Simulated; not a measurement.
Reactions of C$_{3}$H$_{9}$FSi, SMILES `CC(F)C[SiH3]`.

Isolated molecules relaxed with PBE0-D4/def2-TZVP; ΔE leaves out vibrations. CBS: MP2 limit from def2 TZ/QZ plus the TZ coupled-cluster correction, frozen cores. This one scheme is used for every species. DFT in def2-TZVPP. B3LYP here is the variant with VWN-RPA as its local correlation; programs differ in this. def2 core potentials past Kr. For In, Se outer-core shells are correlated without core-valence functions, which leaves a few kJ/mol of doubt a bond. Scalar relativity is left out up to krypton. Each species was taken in one conformer, which may not be the lowest.

```
                                                               reaction  revPBE-D4 (kcal/mol)  B3LYP-D4 (kcal/mol)  ωB97M-V (kcal/mol)  CCSD(T)/CBS(def2) (kcal/mol)
                        `CC(F)C[SiH3]` + `C#C` → `C#C[SiH3]` + `CC(C)F`                 -10.7                -11.5               -10.4                         -10.9
              `CC(F)C[SiH3]` + `N=C(O)F` → `O/C(F)=N/[SiH3]` + `CC(C)F`                 -12.6                -14.9               -13.9                         -14.0
                 `CC(F)C[SiH3]` + `NC[SeH]` → `NC[Se][SiH3]` + `CC(C)F`                 -19.3                -19.0               -18.7                         -19.2
             `CC(F)C[SiH3]` + `[OH][InH2]` → `C[O][InH2]` + `FCC[SiH3]`                  17.9                 17.2                19.1                          19.5
                  `CC(F)C[SiH3]` + `N=CCS` → `N=C([SiH3])CS` + `CC(C)F`                  -1.1                 -0.4                 0.4                          -0.1
                                        `CC(F)C[SiH3]` → `C[SiH2]C(C)F`                  -3.5                 -3.4                -2.9                          -2.5
                          `CC(F)C[SiH3]` + `COC` → `COCC[SiH3]` + `CCF`                   0.9                  0.8                 1.2                           1.0
                                          `CC(F)C[SiH3]` → `C[SiH2]CCF`                  -6.1                 -6.3                -6.2                          -5.8
                                        `CC(F)C[SiH3]` → `C[Si](C)(C)F`                 -70.1                -72.7               -73.6                         -74.2
`CC(F)C[SiH3]` + `N[SiH2][SiH2]Cl` → `[SiH3]N[SiH2][SiH2]Cl` + `CC(C)F`                 -13.6                -15.7               -14.8                         -15.2
```

Largest T1 diagnostic: 0.017, for `[OH][InH2]`.

Wall times of runs on species here (4 to 15 atoms): revPBE-D4/def2-TZVPP single point (21 runs), 0.3 to 3.7 s each; PBE0-D4/def2-TZVPP single point (21 runs), 0.4 to 10 s each; B3LYP-D4/def2-TZVPP single point (21 runs), 0.45 to 14 s each; wB97M-V/def2-TZVPP single point (21 runs), 1.1 to 25 s each; PBE0-D4/def2-TZVP relaxation (21 runs), 2.4 s to 2.5 min each; PBE0-D4/def2-TZVP vibrational analysis (21 runs), 6 s to 4 min each. They ran on 2 to 4 threads of various AMD EPYC, Arm Neoverse and Intel Xeon processors (where recorded). Some hosts were shared, and the program was a development build.
